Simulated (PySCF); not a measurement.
## A survey of 19F NMR shifts

Non-relativistic Hamiltonian, isolated molecule, one computed conformer, rapidly exchanging positions averaged. Shielding tensors at PBE0/pcSseg-1 (GIAO); GFN2-xTB structure; PySCF.

Shieldings were converted by a linear fit to measured shifts: 19F (scatter 6.0 ppm rms, 7.0 ppm with the 5 outliers that the fit left out vs CFCl3, solution or neat liquid, with a term for F on sp3 carbon). Occasional misses reach two or three times the rms, and more in compound classes unlike the fitted ones.

(1) Give the 19F shifts of `CC/C=P\C(F)(F)C(F)(F)F`, `C=C[C@]1(F)CCCO1`, `CC[C@H](O)C(F)(F)F`, `NC[C@@H](N)C(F)(F)F`.

(2) Match the shifts 19.9, -47.9, -125.8, -173.4, -188.8, -220.4 ppm to `C=C(C)/C(=C/F)OC`, `CO/C=C/C/C=C\F`, `C=CC(C)(C)C(=O)F`, `FC[C@@H]1C=COCC1`, `Fc1ncccn1`, `O=C1CCCC[C@H]1F`.

Answers

(1) 
```json
{"compound": "[CH3:1][CH2:2]/[CH:3]=[P:4]\\[C:5]([F:6])([F:7])[C:8]([F:9])([F:10])[F:11]", "environment": "F9/10/11: fluorine of a CF3 group (×3)", "δ (ppm)": "-80.6"}
{"compound": "[CH3:1][CH2:2]/[CH:3]=[P:4]\\[C:5]([F:6])([F:7])[C:8]([F:9])([F:10])[F:11]", "environment": "F6/7: fluorine of a CF2 group (×2)", "δ (ppm)": "-111.5"}
{"compound": "C=C[C@]1(F)CCCO1", "environment": "fluorine on an sp3 carbon", "δ (ppm)": "-112.3"}
{"compound": "CC[C@H](O)C(F)(F)F", "environment": "fluorine of a CF3 group (×3)", "δ (ppm)": "-79.4"}
{"compound": "NC[C@@H](N)C(F)(F)F", "environment": "fluorine of a CF3 group (×3)", "δ (ppm)": "-79.6"}
```

(2) 19.9: C=CC(C)(C)C(=O)F (fluorine bonded to C); -47.9: Fc1ncccn1 (aryl fluorine); -125.8: CO/C=C/C/C=C\F (vinylic fluorine); -173.4: C=C(C)/C(=C/F)OC (vinylic fluorine); -188.8: O=C1CCCC[C@H]1F (fluorine on an sp3 carbon); -220.4: FC[C@@H]1C=COCC1 (fluorine on an sp3 carbon).

Cost: 10 timed runs behind this (PBE0/pcSseg-1 NMR shielding; inputs of 10 to 17 atoms) took 10 s to 2.6 min of wall time each (median 24 s), on one thread of various Arm Neoverse and Intel Xeon processors (where recorded). Some hosts were shared with other jobs.
